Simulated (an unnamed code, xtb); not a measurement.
# Relative energy of two isomers of CH6BeSeSi

We compare X, `[CH3][Be][Se][SiH3]`, a singlet, with Y, `[BeH][Se][SiH2]C`, a singlet. Both are isolated molecules in the gas phase, relaxed with PBE0-D3(BJ)/def2-SVP; the shapes shown needn't be the lowest conformers.

X (Å):

```yaml
atoms:
  - { symbol: C, position_ang: [1.2060, -0.1268, 0.2744] }
  - { symbol: Be, position_ang: [0.7341, -0.7466, -1.2065] }
  - { symbol: Se, position_ang: [0.1676, -1.4776, -3.0180] }
  - { symbol: Si, position_ang: [-0.4861, -3.3765, -1.9212] }
  - { symbol: H, position_ang: [-0.2158, -3.2246, -0.4550] }
  - { symbol: H, position_ang: [0.2773, -4.5536, -2.4271] }
  - { symbol: H, position_ang: [-1.9465, -3.6077, -2.1153] }
  - { symbol: H, position_ang: [0.3751, -0.1086, 1.0014] }
  - { symbol: H, position_ang: [1.5726, 0.9112, 0.1842] }
  - { symbol: H, position_ang: [2.0219, -0.7141, 0.7311] }
```

Y (Å):

```yaml
atoms:
  - { symbol: C, position_ang: [-0.7573, -0.7343, -1.0255] }
  - { symbol: Be, position_ang: [3.3739, -1.4124, -0.3820] }
  - { symbol: Se, position_ang: [1.9315, -1.3346, 1.0459] }
  - { symbol: Si, position_ang: [0.5684, -2.0066, -0.6765] }
  - { symbol: H, position_ang: [-1.3844, -0.5807, -0.1343] }
  - { symbol: H, position_ang: [-1.4027, -1.0690, -1.8531] }
  - { symbol: H, position_ang: [-0.3036, 0.2298, -1.2981] }
  - { symbol: H, position_ang: [-0.0202, -3.3377, -0.3475] }
  - { symbol: H, position_ang: [1.4547, -2.1822, -1.8802] }
  - { symbol: H, position_ang: [4.3573, -1.4395, -1.2843] }
```

Problem. Which of the two would you expect CCSD(T)/def2-SVP + ΔMP2/def2-TZVPP electronic energies to favour?

Solution. Not settled: CCSD(T)/def2-SVP + ΔMP2/def2-TZVPP gives E(Y) − E(X) = +4.88 kJ/mol, but this leans on the basis-set step: CCSD(T) alone gives +3.52 kJ/mol.

The same difference at several levels:

```
                             level              geometry  E(Y) − E(X) (kJ/mol)  departure from the last row (kJ/mol)  job, with rough time for the two
              PBE0-D3(BJ)/def2-SVP  PBE0-D3(BJ)/def2-SVP                   +6.15                                 +1.27             optimisation, 3.8 min
                       HF/def2-SVP  PBE0-D3(BJ)/def2-SVP                   +6.90                                 +2.02           part of the CCSD(T) run
                      MP2/def2-SVP  PBE0-D3(BJ)/def2-SVP                   +2.00                                 −2.88           part of the CCSD(T) run
                  CCSD(T)/def2-SVP  PBE0-D3(BJ)/def2-SVP                   +3.52                                 −1.36                      single point
CCSD(T)/def2-SVP + ΔMP2/def2-TZVPP  PBE0-D3(BJ)/def2-SVP                   +4.88                                                      single point, 26 s
```

As drawn, Y has 1 C–Si, 1 Be–H in place of 1 C–Be, 1 Si–H.

MP2/def2-SVP finds them nearly level. The largest departure from CCSD(T)/def2-SVP + ΔMP2/def2-TZVPP is that of MP2/def2-SVP, 2.88 kJ/mol. Levels run at GFN2-xTB geometries aren't shown. The last row adds to CCSD(T) the change of the MP2 difference between the two basis sets, here +1.36 kJ/mol.

With harmonic frequencies from PBE0-D3(BJ)/def2-SVP (ideal gas, rigid rotor, one conformer each, 298.15 K, 1 atm): on the last row, ΔE + ΔZPE = +5.22 kJ/mol. A mode under 50 cm⁻¹ makes harmonic enthalpies and free energies unreliable, so none is given.

The correlated steps freeze 15 core orbitals; the filled d shell of Se is correlated; the last core shell of Be is correlated, in a basis made for valence electrons. Run with the unnamed code; the last row on 2 threads of Arm Neoverse V1 on a shared host.

Cost: 16 timed runs behind this (inputs of 10 atoms), on 2 threads of Arm Neoverse V1. The machines were shared with other jobs. The unnamed code was a development build.
